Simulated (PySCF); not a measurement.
Dipole moment and polarisability of Ti(OH)(NMe2)3

Compound: Ti(OH)(NMe2)3, C6H19N3OTi (singlet state).
Cartesian coordinates in Å at the PBE0-D3(BJ)/def2-SVP level; atoms count from 1:
```
atom  x, y, z in Å
Ti1   -0.0255    0.0221    0.7037
O2    -0.0578    0.0344    2.5188
H3    -0.3852   -0.5587    3.1980
N4     1.7421   -0.0671    0.0385
C5     2.7631    0.6465    0.7593
C6     2.2211   -0.7792   -1.1112
H7     3.5764   -0.0250    1.1037
H8     2.3402    1.1284    1.6560
H9     3.2330    1.4384    0.1413
H10    1.3967   -1.3218   -1.5972
H11    2.6669   -0.0981   -1.8653
H12    3.0069   -1.5169   -0.8464
N13   -0.8425    1.5672   -0.0035
C14   -1.9683    2.1332    0.6915
C15   -0.4128    2.3279   -1.1430
H16   -1.7751    3.1776    1.0107
H17   -2.1951    1.5517    1.5990
H18   -2.8810    2.1486    0.0616
H19    0.4665    1.8586   -1.6078
H20   -1.2077    2.4012   -1.9132
H21   -0.1374    3.3668   -0.8679
N22   -0.9569   -1.4387   -0.0329
C23   -0.5091   -2.7228    0.4377
C24   -2.0420   -1.4932   -0.9687
H25   -1.3096   -3.2845    0.9612
H26    0.3280   -2.6058    1.1486
H27   -0.1418   -3.3652   -0.3885
H28   -2.3243   -0.4772   -1.2791
H29   -1.7726   -2.0663   -1.8796
H30   -2.9396   -1.9829   -0.5384
```

Level: wB97X-D/def2-SVPD (PySCF), static field, nuclei fixed, core orbitals frozen in the response. The polarisability tensor in these axes (au):

```
x   158.18  -1.82   0.27
y    -1.82 158.63  -0.21
z     0.27  -0.21 130.36
```

Question: Give the principal values, the mean and the anisotropy Δα = √{½[(α1 − α2)² + (α2 − α3)² + (α1 − α3)²]}.

Answer: Principal values 130.36, 156.57 and 160.24 au; mean 149.05 au = 22.09 Å³ = 24.58 × 10⁻⁴⁰ C²·m²/J; Δα = 28.22 au (19 % of the mean).

Question: What is the dipole moment, and where does it point?

Answer: (-0.45, -0.89, -0.38) D, 1.07 D in size, pointing from the negative to the positive side. Measured along this direction, the outermost atoms are H9 and H8 at the negative end and H29 and H30 at the positive end.

Question: Rayleigh depolarisation ratio (linearly polarised light, static tensor)?

Answer: ρ = 3Δα²/(45ᾱ² + 4Δα²) = 2389.6/(999775 + 3186.2) = 0.00238.

Question: In a dilute gas of rigid molecules at 273 K, how does the orientational term μ²/3kT compare with the electronic polarisability?

Answer: In Gaussian units μ²/3kT = 10.11 Å³ against 22.09 Å³, a ratio of 0.46; the Debye molar polarisation (4π/3)N_A(α + μ²/3kT) is 81.2 cm³/mol, leaving out the vibrational part.

Question: What would n − 1 = 2πNα be for an ideal gas of these molecules at 350 K and 1 atm, electronic part alone?

Answer: N = p/kT = 2.0968 × 10¹⁹ cm⁻³, so n − 1 = 2π × N × 22.09 × 10⁻²⁴ cm³ = 2910 × 10⁻⁶ at long wavelengths, for an ideal gas.

Geometry: PBE0-D3(BJ)/def2-SVP; no solvent, vibrations or thermal averaging.

These values come from a run that also computed excited states. Time: 9.2 min wall, 19 min CPU (with the writing of density and orbital grids); peak memory 3.4 GiB. Hardware: 2 threads of an Intel Xeon at 2.50 GHz, no GPU, shared host with 64 logical CPUs at a one-minute load of 61.
